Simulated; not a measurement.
System: sum formula HB$_{2}$O$_{2}$, net charge 1, singlet state. It need not be the lowest isomer of its formula. SMILES: B(=[OH+])B=O

Atoms: O1, B2, B3, O4, H5. Bonds: O1-B2, O1-H5, B2-B3, B3-O4.

Optimised bond lengths (Å) and angles (degrees) at several levels: HF/def2-TZVP with the program; PBE/def2-TZVP with the program; MP2/def2-TZVP with the program. Each optimisation started from the linear (C∞v) B3LYP-D3(BJ)/def2-TZVP geometry and kept that symmetry, so the angles are fixed by symmetry and do not by themselves show that the linear form is a minimum at each level.

| coordinate | HF/def2-TZVP | PBE/def2-TZVP | MP2/def2-TZVP |
|---|---|---|---|
| O1-B2 | 1.201 | 1.225 | 1.221 |
| O1-H5 | 0.952 | 0.977 | 0.972 |
| B2-B3 | 1.675 | 1.637 | 1.645 |
| B3-O4 | 1.166 | 1.206 | 1.210 |
| B2-O1-H5 | 180.0 | 180.0 | 180.0 |
| O1-B2-B3 | 180.0 | 180.0 | 180.0 |
| B2-B3-O4 | 180.0 | 180.0 | 180.0 |
